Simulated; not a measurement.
The numbers below are computed, except where a source is named.
Ionisation of Sg+, [Rn] 5f14 6d3 7s2, to Sg2+, [Rn] 5f14 6d3 7s1, under several functionals. Dirac Kohn-Sham, spin-unpolarised, spherical densities, point nucleus; open shells are shared between the two j in proportion to 2j + 1; a radial shooting solver on a logarithmic mesh with Libxc functionals.

| functional | E(Sg+) (hartree) | Exc (hartree) | IE (eV) | -e(HOMO) (eV) | <r> HOMO (bohr) | IE error (eV) |
|---|---|---|---|---|---|---|
| PBE | -40827.9456 | -630.0563 | 17.991 | 11.198 | 2.231 | +0.891 |
| LDA (Slater exchange, VWN5 correlation) | -40808.0759 | -610.0133 | 18.294 | 11.477 | 2.223 | +1.194 |
| LDA (Slater exchange, Perdew-Wang correlation) | -40808.0323 | -609.9693 | 18.293 | 11.475 | 2.223 | +1.193 |
| AM05 | -40809.3817 | -611.3345 | 17.989 | 11.219 | 2.223 | +0.889 |
| exchange-only LDA | -40796.4781 | -598.3135 | 17.139 | 10.225 | 2.253 | +0.039 |
| PBEsol | -40818.5356 | -620.5607 | 18.049 | 11.260 | 2.226 | +0.949 |
| BLYP | -40829.6280 | -631.7405 | 17.936 | 11.076 | 2.238 | +0.836 |

NIST Atomic Spectra Database: 17.1 eV (semi-empirical). Closest: exchange-only LDA. The Delta-SCF values span 1.15 eV, the total energies 33.15 hartree. The highest occupied level is 6d5/2. Spin polarisation and multiplet splitting are left out, so open shells lie too high by an amount that depends on their filling. Sharing an open shell by 2j + 1 raises it above the true ground level by a part of the spin-orbit splitting, which enters the differences from NIST.

Beside tabulated values, note that spin-unpolarised runs miss the spin-polarisation part of the exchange energy of open shells.

Cost: 14 timed runs behind this took 0.17 to 0.19 s of wall time each (median 0.18 s), on one thread (processor not recorded).
